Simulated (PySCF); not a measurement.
C4H10AlO2, doublet, geometry from GFN2-xTB (such geometries of metal compounds can be far from the true shape) (the spin is typed, not shown lowest), with bond 16-12 at 1.6 times its length. Base run: PBE0/STO-3G in PySCF.

Geometry (Å):
```xyz
17

Al     0.0677    -0.0028     0.1083
O     -1.4551    -0.4308     0.6201
C     -2.7287    -0.7655     1.1079
C     -2.9979    -0.0817     2.4409
H     -3.4767    -0.4564     0.3687
H     -2.7826    -1.8538     1.2260
H     -2.9414     0.9978     2.3207
H     -3.9865    -0.3495     2.8061
H     -2.2519    -0.3880     3.1706
O      1.5903     0.1499    -0.5424
C      2.8391     0.2827    -1.1704
C      2.6828     0.7844    -2.5990
H      3.4460     0.9867    -0.5892
H      3.3372    -0.6937    -1.1677
H      2.1862     1.7521    -2.5989
H      4.2431     0.9423    -3.3524
H      2.0779     0.0853    -3.1720
```
Charge 0, spin multiplicity 2.
Orbitals are unrestricted.
All else is at PySCF's defaults.
Base energy -543.79974 Eh.

Variants of this job, named by their change:

```
change                                                                            ΔE vs base (µEh)  SCF cycles  <S^2>
--------------------------------------------------------------------------------  ----------------  ----------  -----
base                                                                                           0.0          15  0.761
conv_tol = 1e-12                                                                               0.0          19  0.761
diis_space = 4                                                                                 0.0          24  0.761
diis = off; damp = 0.6 (with mf.diis_start_cycle = 200; with mf.max_cycle = 150)               0.0          70  0.761
level_shift = 0.1 (with mf.max_cycle = 100)                                                    0.0          17  0.761
conv_tol = 1e-4                                                                               38.8           7  0.758
init_guess = vsap                                                                              0.0          18  0.761
conv_tol = 1e-7                                                                                0.0          13  0.761
damp = 0.5; diis_start_cycle = 5                                                               0.0          14  0.761
solver = newton                                                                                0.0           -  0.761
level_shift = 1.0 (with mf.max_cycle = 100)                                                    0.0          56  0.761
conv_tol_grad = 1e-7                                                                           0.0          20  0.761
init_guess = sap                                                                               0.0          20  0.761
```

Open shells are given as the SCF converged; they aren't shown to be the lowest states, and a large step between rows can be another state.
